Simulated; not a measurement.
`C[B]([SiH3])[GaH2]` + `[CH3][AlH][SH]` → `[CH3][AlH][S][GaH2]` + `CB[SiH3]`  (cleavage of the Ga–B bond)

Isolated molecules relaxed with PBE0-D4/def2-TZVP; ΔE leaves out vibrations. CBS: MP2 limit from def2 TZ/QZ plus the TZ coupled-cluster correction, frozen cores. This one scheme is used for every species. DFT in def2-TZVPP. HSE06 is defined as in plane-wave codes. For Ga outer-core shells are correlated without core-valence functions, which leaves a few kJ/mol of doubt a bond. Scalar relativity is left out up to krypton. One conformer a species, not always the lowest.

CCSD(T)/CBS gives -111.6 kJ/mol.

Question: Another level gave -118.1 kJ/mol. Which?
A. HSE06-D4/def2-TZVPP
B. ωB97M-V/def2-TZVPP
C. LDA (SPW92)/def2-TZVPP
D. SCS-MP2/def2-TZVPP

Answer: D. SCS-MP2/def2-TZVPP -118.1, ωB97M-V -111.8, HSE06-D4 -107.6, LDA (SPW92) -98.7 kJ/mol.

Largest T1 diagnostic among the species: 0.014.

Leaving LDA and LC-ωPBE aside and taking each functional with its dispersion term where it has one, the values, not all of them listed here, spread over 19.1 kJ/mol, from BHLYP-D4 to revPBE-D4. In def2-TZVPP, CCSD(T) changes the Hartree–Fock value by +18.8 kJ/mol (the triples alone add +0.4 kJ/mol) and MP2 changes it by +11.3 kJ/mol.

CCSD(T)/CBS has its own doubt, a few kJ/mol and more with outer-core shells, so smaller differences from it don't rank the levels.

Wall times of runs on species here (8 to 12 atoms): revPBE-D4/def2-TZVPP single point (4 runs), 1.4 to 2.9 s each; PBE0-D4/def2-TZVP vibrational analysis (4 runs), 94 s to 3.4 min each. They ran on 2 to 4 threads of AMD EPYC 9R14 or Arm Neoverse V1 (where recorded). Some hosts were shared, so the times are rough. The program was a development build.
